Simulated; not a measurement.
Reaction (substitution at a C–Ga bond): `C[O][Ga]([CH3])[SH]` + `[CH3][Y]([OH])[F]` → `C[O][Y]([CH3])[F]` + `C[O][GaH][SH]`

Program: an electronic-structure code. Geometries: PBE0-D4/def2-TZVP. ΔE: electronic, gas phase. CBS: MP2 limit from def2 TZ/QZ plus the TZ coupled-cluster correction, frozen cores. Functionals use def2-TZVPP. Elements past krypton have def2 core potentials. For Ga, Y outer-core shells are correlated without core-valence functions, which leaves a few kJ/mol of doubt a bond. Scalar relativity is left out up to krypton. One conformer a species, not always the lowest.

`C[O][Ga]([CH3])[SH]`:

```xyz
12

C    -0.830    1.783    0.226
O    -0.332    0.778    1.067
Ga    0.366   -0.751    0.460
C     0.501   -1.161   -1.446
S     1.020   -2.035    2.116
H    -1.891    1.961    0.439
H    -0.291    2.721    0.400
H    -0.742    1.543   -0.843
H     1.117   -0.414   -1.950
H     0.946   -2.144   -1.598
H    -0.490   -1.148   -1.905
H     0.626   -1.134    3.033
```

`[CH3][Y]([OH])[F]`:

```xyz
8

C     0.453    1.225    0.642
Y    -0.487   -0.894    0.172
O    -0.859   -1.239   -1.773
F    -0.057   -2.348    1.484
H     1.460    1.314    0.210
H    -0.122    2.060    0.220
H     0.567    1.428    1.715
H    -0.955   -1.547   -2.669
```

`C[O][Y]([CH3])[F]`:

Cartesian coordinates in Å:
```
C -0.205 0.786 -2.347
O -0.227 0.734 -0.960
Y -0.033 0.748 1.036
C -0.014 -1.409 2.009
F 1.072 2.134 1.975
H -1.086 1.313 -2.735
H -0.202 -0.221 -2.782
H 0.685 1.314 -2.714
H 0.046 -1.398 3.106
H 0.856 -1.985 1.665
H -0.891 -2.016 1.746
```

`C[O][GaH][SH]`:

Z-matrix (Å, degrees):
```
C
O 1 1.402
H 1 1.098 2 112.4
H 1 1.094 2 108.5 3 118.9
H 1 1.098 2 112.4 3 -122.2
Ga 2 1.780 1 124.3 3 61.2
S 6 2.200 2 117.7 1 -0.1
H 6 1.547 2 118.2 1 180.0
H 7 1.344 6 93.8 2 0.0
```

```json
{"species": "`C[O][Ga]([CH3])[SH]`", "r2SCAN-D4 energy (Eh)": "-2478.71410"}
{"species": "`[CH3][Y]([OH])[F]`", "r2SCAN-D4 energy (Eh)": "-254.06052"}
{"species": "`C[O][Y]([CH3])[F]`", "r2SCAN-D4 energy (Eh)": "-293.34506"}
{"species": "`C[O][GaH][SH]`", "r2SCAN-D4 energy (Eh)": "-2439.39628"}
```

Question: Work out ΔE.

Answer: ΔE = (-293.34506) + (-2439.39628) − (-2478.71410) − (-254.06052) = 0.03328 Eh = +87.4 kJ/mol. CCSD(T)/CBS gives +96.7 kJ/mol.

Largest T1 diagnostic among the species: 0.014.

At CCSD(T), def2-SVP lies −24.4 kJ/mol from the extrapolated value and def2-TZVPP −5.8 kJ/mol. From BLYP to BHLYP (50 % exact exchange), in def2-TZVPP and without D4, ΔE moves by +4.0 kJ/mol. Leaving LDA and LC-ωPBE aside and taking each functional with its dispersion term where it has one, the values, not all of them listed here, spread over 14.0 kJ/mol, from B97M-V to PBE-QIDH.

Wall-clock times of runs on species here (8 to 12 atoms): LC-wPBE/def2-TZVPP single point (3 runs), 1.8 to 18 s each on 2 to 4 threads, plus one NVIDIA H100 GPU for one of the runs; r2SCAN-D4/def2-TZVPP single point (4 runs), 2.5 to 19 s each on 2 to 4 threads, plus one NVIDIA H100 GPU for one of the runs; PBE0-D4/def2-TZVP relaxation (4 runs), 29 to 83 s each on 2 to 4 threads, plus one NVIDIA H100 GPU for one of the runs; PBE0-D4/def2-TZVP vibrational analysis (4 runs), 81 s to 3.4 min each on 2 to 4 threads, plus one NVIDIA H100 GPU for one of the runs. The processor wasn't recorded. Some GPUs were shared with other jobs. The program was a development build.
